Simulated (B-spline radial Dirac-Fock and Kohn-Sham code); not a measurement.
# Binding energies of Mt³¹⁺

System: meitnerium as Mt³¹⁺ in the configuration [Xe] 4f14 5d10 (predicted ground configuration); nuclear rms radius 6.0196 fm (A = 277).

Input file task.json (cfg lists n, l and occupation; rrms is the nuclear radius in fm):

```json
{"items": [{
  "Z": 109,
  "q": 31,
  "cfg": [[1, 0, 2], [2, 0, 2], [2, 1, 6], [3, 0, 2], [3, 1, 6], [3, 2, 10], [4, 0, 2], [4, 1, 6], [4, 2, 10], [4, 3, 14], [5, 0, 2], [5, 1, 6], [5, 2, 10]],
  "A": 277,
  "rrms": 6.0196,
  "do": ["binding"]
}]}
```

Command: `python xray_run.py task.json out`

Model: relaxed Dirac-Fock hole states (ΔSCF) with Breit and QED corrections and a finite nucleus. Program: a radial B-spline solver. Correlation energy is missing from these numbers. Energies are counted from the vacuum level.

All terms are in eV, carry their sign (relaxation lowers the binding energy) and add up to the binding energy; ⟨r⟩ is the mean radius of the orbital in the initial state.

```
subshell  −ε (Koopmans)  relaxation    Breit      QED  binding energy  ⟨r⟩ (bohr)
       K       179705.9     -110.46  -888.56  -477.08        178229.8       0.010
      L1        36971.2      -59.35  -122.75   -89.18         36699.9       0.042
      L2        35920.8      -67.06  -204.59   -16.55         35632.6       0.033
      L3        26619.5      -55.94   -91.10   -13.23         26459.2       0.046
      M1        10589.4      -28.90   -26.57   -20.33         10513.6       0.112
      M2        10095.1      -31.06   -43.99    -4.34         10015.7       0.104
      M3         7841.5      -25.36   -18.55    -3.91          7793.7       0.127
      M4         7084.9      -29.62   -17.95     1.16          7038.5       0.108
      M5         6688.9      -27.93   -12.08     0.28          6649.2       0.114
      N1         3651.7       -9.65    -7.14    -5.77          3629.1       0.240
      N2         3414.0      -10.05   -11.74    -1.10          3391.2       0.236
      N3         2766.6       -7.53    -4.36    -1.05          2753.7       0.276
      N4         2398.6       -8.14    -3.83     0.35          2387.0       0.267
      N5         2289.8       -7.49    -2.29     0.12          2280.2       0.278
      N6         1807.2       -8.87    -0.96     0.41          1797.8       0.258
      N7         1775.8       -8.51    -0.25     0.29          1767.3       0.263
      O1         1544.3       -1.77    -2.22    -1.77          1538.6       0.468
      O2         1435.0       -1.77    -3.49    -0.31          1429.5       0.475
      O3         1237.3       -1.22    -1.25    -0.31          1234.5       0.540
      O4         1067.9       -1.18    -1.00     0.11          1065.8       0.559
      O5         1036.2       -1.03    -0.58     0.04          1034.6       0.577
```

For the deepest level, K (1s), the Breit terms make up -0.499 % of the binding energy, QED -0.268 % and orbital relaxation -0.062 %.

Spin-orbit splittings: 2p 9173.4 eV, 3p 2222.0 eV, 3d 389.3 eV, 4p 637.5 eV, 4d 106.8 eV, 4f 30.50 eV, 5p 195.0 eV, 5d 31.20 eV.

Going to the tabulated ground configuration of the next ion removes an electron from O5 (5d5/2), computed at 1034.6 eV. NIST lists 1035 ± 4 eV as the ionisation energy of this species (theoretical), +0.40 eV from the computed value, within the stated uncertainty.
